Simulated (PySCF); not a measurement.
Someone meant to run PySCF with DF-MP2/cc-pVDZ on CHOS (SMILES O=C=[SH+]), charge +1, singlet, at a GFN2-xTB geometry.

Input for PySCF:
```python
from pyscf import gto, scf, mp

mol = gto.M(
    atom='''
O    -0.34180530    0.10102109   -1.68704513
C    -0.13121664    0.04098022   -0.58326032
S     0.27585043   -0.09473859    0.97470948
H    -0.89186473    0.46176743    1.40057134
''',
    basis='cc-pvdz',
    charge=1,
    verbose=3,
)

mf = scf.RHF(mol)
mf = mf.density_fit(auxbasis='def2-universal-jkfit')
mf.kernel()

pt = mp.MP2(mf, frozen=[1, 2, 3, 4, 5, 6, 7])
pt.kernel()
print('E(MP2) = %.10f' % pt.e_tot)
```

It wrote (shortened):

```
converged SCF energy = -510.535881463112
E(DFRMP2) = -510.905056697601  E_corr = -0.36917523448938
E(SCS-DFRMP2) = -510.892277787201  E_corr = -0.356396324089391
E(MP2) = -510.9050566976
```

Task: Find the mistake and give the fix.

Result: The frozen orbitals were listed from 1, but PySCF counts from 0. The run ends without an error, but with the wrong result: -510.90506 Eh against -510.96950 Eh for the correct input (40.44 kcal/mol). Signs: MP2 correlation energy -0.3692 Eh in place of -0.4336 Eh. Mend: frozen=7.
```diff
-pt = mp.MP2(mf, frozen=[1, 2, 3, 4, 5, 6, 7])
+pt = mp.MP2(mf, frozen=7)
 pt.kernel()
```
